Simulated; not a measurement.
Reactions of C2H8BGaO, SMILES `C[B]([GaH2])CO`.

Calculated with an electronic-structure code (gas phase, PBE0-D4/def2-TZVP geometries, no zero-point term in ΔE). CCSD(T)/CBS adds triple-zeta CCSD(T) − MP2 to the extrapolated MP2 energy (def2 sets, frozen cores). This one scheme is used for every species. For Ga outer-core shells are correlated without core-valence functions, which leaves a few kJ/mol of doubt a bond. Scalar relativity is left out up to krypton. One conformer a species, not always the lowest. Close contacts that the SMILES don't draw, and that count in the energies: O···Ga 2.33 Å in `C[B]([GaH2])CO`; Ga···S 2.53 Å in `S[PH][GaH2]`.

Q: Order these by ΔE at CCSD(T)/CBS, lowest first. (An estimate is asked.)
A. `C[B]([GaH2])CO` + `C#CO` → `CB(O)CO` + `C#[C][GaH2]`
B. `C[B]([GaH2])CO` + `PS` → `S[PH][GaH2]` + `CBCO`
C. `C[B]([GaH2])CO` + `[OH][AlH2]` → `[AlH2][O][GaH2]` + `CBCO`
D. `C[B]([GaH2])CO` + `NBCl` → `OCNBCl` + `C[BH][GaH2]`

A: A (-2.86 eV), C (-0.77 eV), B (-0.61 eV), D (+0.75 eV).

Largest T1 diagnostic: 0.015, for `[AlH2][O][GaH2]`.

Wall-clock times of runs on species here: PBE0-D4/def2-TZVP vibrational analysis (10 runs), 10 s to 2 min each. They ran on 2 to 4 threads of various AMD EPYC and Arm Neoverse processors (where recorded), plus one NVIDIA H100 GPU for one of the runs. Some shared hosts and GPUs; development build.
